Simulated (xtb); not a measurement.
C4H12F2In2, singlet, at a GFN2-xTB geometry (such geometries of metal compounds can be far from the true shape); GFN-FF (xtb).

xtb was given this input:
```
$ xtb mol.xyz --gfnff --json

# file mol.xyz
20

In     1.79035788     0.02237024     0.00445759
In    -1.79104064    -0.02226918    -0.00484948
F     -0.02193029     1.43187492    -0.00111570
C      2.17217917     0.03597530     2.19858615
H      1.95626917    -0.96025016     2.57440356
H      1.48250899     0.76045410     2.62248866
H      3.20046094     0.31195109     2.41309756
C      2.17228352     0.01943389    -2.18983327
H      1.94302895    -0.97601828    -2.55982747
H      3.20421780     0.28028559    -2.40597769
H      1.49241008     0.75052734    -2.61828776
F      0.02157784    -1.43220082     0.00920110
C     -2.18397956    -0.02045152     2.18739551
H     -3.20134597    -0.33560686     2.40053689
H     -2.01096435     0.98841742     2.55161055
H     -1.46755351    -0.71068089     2.62405194
C     -2.15680620    -0.03527045    -2.20189864
H     -1.45667753    -0.75230007    -2.62148869
H     -1.94713002     0.96368677    -2.57416410
H     -3.18065827    -0.32060784    -2.42550740
```

Problem. Predict the main parts of the log of this xtb run.

Solution. 
```
   ID    Z sym.   atoms
    1   49 In     1, 2
    2    9 F      3, 12
    3    6 C      4, 8, 13, 17
    4    1 H      5-7, 9-11, 14-16, 18-20

           -------------------------------------------------
          |                Calculation Setup                |
           -------------------------------------------------

molecular fragmentation (1/2 indicates fragments):
11111111111111112222
# atoms in fragment 1/2:    16     4
 fragment masses (1/2) :      312.74       15.03
CMA distance (Bohr)    :   6.212
constraining FC (au)   :  0.0500

          ==================== Thresholds ====================
          CN  :   150.00000
          rep :   500.00000
          disp:  2500.00000
          HB1 :   250.00000
          HB2 :   450.00000

          Pauling EN used:
          Z : 1  EN :  2.20
          Z : 6  EN :  2.55
          Z : 9  EN :  3.98
          Z :49  EN :  1.78
          electric field strengths (au): 0.000

           -------------------------------------------------
          |           Force Field Initialization            |
           -------------------------------------------------

          distances ...
          ----------------------------------------
          generating topology and atomic info file ...
          pair mat ...
          computing topology distances matrix with Floyd-Warshall algo ...
          making topology EEQ charges ...
          #fragments for EEQ constrain: 1
          ----------------------------------------
          generating topology and atomic info file ...
          pair mat ...
          computing topology distances matrix with Floyd-Warshall algo ...
          making topology EEQ charges ...
          #fragments for EEQ constrain: 1
          rings ...
          # BATM   236
          # H in HB   0
          doing iterative Hueckel for 2 subsystem(s) ...

  atom   neighbors  erfCN metchar sp-hybrid imet pi  qest     coordinates
    1  In      5    3.49   0.25         5    1    0   0.213    3.383286    0.042274    0.008424
    2  In      5    3.49   0.25         5    1    0   0.213   -3.384576   -0.042083   -0.009164
    3  F       2    1.68   0.00         1    0    0  -0.332   -0.041442    2.705851   -0.002108
    4  C       4    3.47   0.00         3    0    0  -0.070    4.104824    0.067983    4.154726
    5  H       1    0.97   0.00         0    0    0   0.043    3.696813   -1.814610    4.864918
[...]
           -------------------------------------------------
          |                   G F N - F F                   |
          |          A general generic force-field          |
          |                  Version 1.0.3                  |
           -------------------------------------------------
          Number of HB bonds (bound hydrogen)     0
          Number of HB bonds (unbound hydrogen)   0
          Number of XB bonds                      0

         :::::::::::::::::::::::::::::::::::::::::::::::::::::
         ::                     SUMMARY                     ::
         :::::::::::::::::::::::::::::::::::::::::::::::::::::
         :: total energy              -2.478320499611 Eh    ::
         :: gradient norm              0.131734463466 Eh/a0 ::
         ::.................................................::
         :: bond energy               -2.512524988712 Eh    ::
         :: angle energy               0.002699743052 Eh    ::
         :: torsion energy             0.001450473394 Eh    ::
         :: repulsion energy           0.093070814920 Eh    ::
         :: electrostat energy        -0.052551928857 Eh    ::
         :: dispersion energy         -0.010138250693 Eh    ::
         :: HB energy                  0.000000000000 Eh    ::
         :: XB energy                  0.000000000000 Eh    ::
         :: bonded atm energy         -0.000326362716 Eh    ::
         :: external energy            0.000000000000 Eh    ::
         :: add. restraining           0.000000000000 Eh    ::
         :: total charge               0.000000000000 e     ::
         :::::::::::::::::::::::::::::::::::::::::::::::::::::

           -------------------------------------------------
          |                Property Printout                |
           -------------------------------------------------

molecular dipole:
                 x           y           z       tot (Debye)
 q only:        0.000       0.001      -0.004       0.010

           -------------------------------------------------
          | TOTAL ENERGY               -2.478320499611 Eh   |
          | GRADIENT NORM               0.131734463466 Eh/α |
           -------------------------------------------------
########################################################################
[WARNING] Runtime exception occurred
-1- gfnff_setup: Could not read topology file.
########################################################################

normal termination of xtb
```
